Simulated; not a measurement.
Values are calculated unless marked as measured or tabulated.
Ionisation of neutral berkelium, [Rn] 5f9 7s2, to Bk+, [Rn] 5f9 7s1, under several functionals. Dirac Kohn-Sham, spin-unpolarised, spherical densities, point nucleus; open shells are shared between the two j in proportion to 2j + 1; a radial shooting solver on a logarithmic mesh with Libxc functionals.

| functional | E(Bk) (hartree) | Exc (hartree) | IE (eV) | -e(HOMO) (eV) | <r> HOMO (bohr) | IE error (eV) |
|---|---|---|---|---|---|---|
| AM05 | -32214.1163 | -514.1058 | 6.511 | 2.852 | 1.283 | +0.313 |
| OLYP | -32239.2357 | -539.6412 | 6.149 | 2.923 | 1.270 | -0.049 |
| HCTH/407 | -32245.1070 | -545.7107 | 6.489 | 3.381 | 1.263 | +0.291 |
| exchange-only LDA | -32202.8457 | -502.7139 | 5.907 | 1.754 | 1.298 | -0.291 |
| LDA (Slater exchange, VWN5 correlation) | -32213.3085 | -513.2861 | 6.800 | 3.003 | 1.286 | +0.603 |
| SOGGA | -32220.6669 | -520.7055 | 6.452 | 2.779 | 1.284 | +0.254 |
| RPBE | -32229.9591 | -530.0800 | 6.424 | 2.810 | 1.283 | +0.226 |
| XLYP | -32232.0206 | -532.1423 | 6.548 | 2.625 | 1.289 | +0.351 |
| BP86 | -32232.2179 | -532.3537 | 6.736 | 2.946 | 1.286 | +0.538 |

NIST Atomic Spectra Database: 6.198 eV (measured). Closest: OLYP. The Delta-SCF values span 0.89 eV, the total energies 42.26 hartree. The highest occupied level is 5f7/2. Spin polarisation and multiplet splitting are left out, so open shells lie too high by an amount that depends on their filling. Sharing an open shell by 2j + 1 raises it above the true ground level by a part of the spin-orbit splitting, which enters the differences from NIST.

Beside tabulated values, note that spin-unpolarised runs miss the spin-polarisation part of the exchange energy of open shells.

Timing: 18 timed runs behind this took 0.17 to 0.2 s of wall time each (median 0.18 s), on one thread (processor not recorded).
